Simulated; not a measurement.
Problem. Md4+, configuration [Rn] 5f11 (the NIST ground configuration). All-electron calculation, non-relativistic Kohn-Sham, LDA (Slater exchange, Perdew-Wang correlation), spin-unpolarised, spherical densities, point nucleus; relativity is left out, which matters for an element this heavy. Program: a radial shooting solver on a logarithmic mesh with Libxc functionals. Some entries of the table are withheld. Estimate them.

orbital  occ.  eigenvalue (hartree)  <1/r> (bohr^-1)
1s          2             -4480.701            100.4
2s          2             -793.3745            23.90
2p          6                   (1)              (2)
3s          2             -207.2447            9.492
3p          6             -195.6629            9.465
3d         10             -173.9495            9.429
4s          2             -55.92251            4.379
4p          6             -50.39221            4.310
4d         10             -40.01068            4.175
4f         14             -25.47023            3.973
5s          2             -13.52698            2.100
5p          6             -11.24950            2.013
5d         10              -7.18511            1.820
6s          2              -3.04115           0.9025
6p          6              -2.37216           0.8132
5f         11              -2.31065            1.392

Solution. 
(1) 2p eigenvalue (hartree): -770.2672
(2) 2p <1/r> (bohr^-1): 23.96

The calculation behind this took 0.13 s of wall time on one thread (processor not recorded).
